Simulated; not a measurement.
`[O]=[W](=[O])([F])[F]` + CH₄ → `[CH3][W](=[O])(=[O])[F]` + H–F at 700 K and 1 bar (formal exchange of groups at a W–F bond).

Calculated with an electronic-structure code (gas phase, PBE0-D4/def2-TZVP geometries, no zero-point term in ΔE). CCSD(T)/CBS is the MP2 limit (def2-TZVPP, def2-QZVPP) plus CCSD(T) − MP2 in def2-TZVPP, frozen cores. This one scheme is used for every species. def2 core potentials past Kr. For W outer-core shells are correlated without core-valence functions, which leaves a few kJ/mol of doubt a bond.

```csv
species,CCSD(T)/CBS energy (Eh),H − E (kJ/mol),S (J/(mol·K))
`[O]=[W](=[O])([F])[F]`,-417.08739,82.7,398.6
CH₄,-40.46206,145.9,224.0
`[CH3][W](=[O])(=[O])[F]`,-357.10971,184.8,448.7
H–F,-100.39570,45.2,198.5
```

H − E and S are ideal-gas, rigid-rotor, harmonic terms from PBE0-D4/def2-TZVP. 1 Eh = 2625.50 kJ/mol, R = 8.31446 J/(mol·K).

Question: By hand: ΔE, ΔH, ΔS and ΔG.

Answer: ΔE = (-357.10971) + (-100.39570) − (-417.08739) − (-40.46206) = 0.04404 Eh = 115.6 kJ/mol. Δ(H − E) = 184.8 + 45.2 − 82.7 − 145.9 = 1.4, so ΔH = 117.0 kJ/mol. ΔS = 448.7 + 198.5 − 398.6 − 224.0 = 24.6 J/(mol·K). ΔG = 117.0 − 700 × (24.6)/1000 = 99.8 kJ/mol.

Question: By hand: the equilibrium constant, and the temperature at which ΔG would vanish if ΔH and ΔS stayed fixed.

Answer: log₁₀ K = −ΔG/(RT ln 10) = -7.4. ΔG = 0 at ΔH/ΔS = 4756 K, far beyond where these terms or the molecules hold.

ΔH outweighs TΔS. A doubt of 5 kJ/mol in ΔE shifts log₁₀ K by 0.4 here. These are equilibria of isolated gas molecules and say nothing of rates. Largest T1 diagnostic: 0.023 (customary marks: 0.02 for closed shells, 0.045 for open ones).

Wall-clock times of runs on species here (2 to 8 atoms): PBE0-D4/def2-TZVPP single point (4 runs), 0.15 to 1.7 s each on 2 to 4 threads; PBE0-D4/def2-TZVP relaxation (4 runs), 0.76 to 13 s each on 2 to 4 threads; MP2/def2-QZVPP single point (2 runs), 7.5 to 11 s each on 4 threads; CCSD(T)/def2-TZVPP single point (4 runs), 0.25 s to 1.7 min each on 2 to 4 threads. They ran on Arm Neoverse V1 or Intel Xeon Platinum 8488C (where recorded). Some hosts were shared, and the program was a development build.
